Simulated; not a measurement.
## One reagent, a row of partners

Four-centre ligand exchange: BCl₂F ([F][B]([Cl])[Cl]) meets different reagents, and the same bond of it breaks. Each row is one chosen step, not always the lowest open to these reactants.

Gas-phase electronic energies, without zero-point energy, by CCSD(T) at an estimated basis limit (MP2 extrapolated from triple and quadruple zeta, plus CCSD(T) − MP2 in triple zeta); the program, def2-TZVPP and QZVPP, frozen cores, on PBE0-D4/def2-TZVP structures. Extrapolation: Hartree–Fock as exp(−7.88 √X), correlation as X^−2.97. All energies, in eV, count from the separated reactants, without counterpoise correction; the start and end structures are the complexes reached by relaxing down from the saddle, and deeper ones may exist. Brackets give SMILES, or, where every atom is bracketed, only which atoms are joined. Steps whose reference was doubtful or whose search ended elsewhere are left out.

| reactants | products | broken | formed | start structure | saddle | end structure | saddle by PBE0-D4/TZ |
| --- | --- | --- | --- | --- | --- | --- | --- |
| BCl₂F ([F][B]([Cl])[Cl]) + H₂O | BHCl₂O ([OH][B]([Cl])[Cl]) + HF | B–F, H–O | B–O, F–H | -0.333 | 0.836 | -0.232 | 0.678 |
| BCl₂F ([F][B]([Cl])[Cl]) + H₂O₂ ([OH][OH]) | BHCl₂O₂ ([OH][O][B]([Cl])[Cl]) + HF | B–F, H–O | B–O, F–H | -0.339 | ? | -0.105 | 0.876 |
| BCl₂F ([F][B]([Cl])[Cl]) + HBr | BBrCl₂ ([Cl][B]([Cl])[Br]) + HF | Br–H, B–F | B–Br, F–H | -0.098 | 1.358 | 0.544 | 1.192 |
| BCl₂F ([F][B]([Cl])[Cl]) + CH₄ | CH₃BCl₂ ([CH3][B]([Cl])[Cl]) + HF | B–F, C–H | B–C, F–H | -0.062 | 2.537 | 1.088 | 2.324 |

(1) What is the height of the saddle for BCl₂F ([F][B]([Cl])[Cl]) + H₂O₂ ([OH][OH])? (To be estimated.)

(2) How do the PBE0-D4 saddles lie against the coupled-cluster estimate?

T1 diagnostic: at most 0.013. The filled d shells of Br are correlated in sets not built for that, so values that involve them are less sure.

For scale, one of the runs: CCSD(T)/def2-TZVPP, 236 basis functions, launched by `dft run in.yaml --threads 8 --pin off --events-out ev --progress --plain --max-ram 19148MiB`. The run took 23 s on 8 CPU threads of an Intel Xeon 6975P-C (shared host), with 4.9 GiB of host memory at its peak.

## Answers

(1) Computed: 0.993 eV relative to the separated reactants, between the members at 0.836 and 1.358; above its start structure the barrier is 0.993 − (-0.339) ≈ 1.332 eV.

(2) All lower, by 0.117 to 0.213 eV.
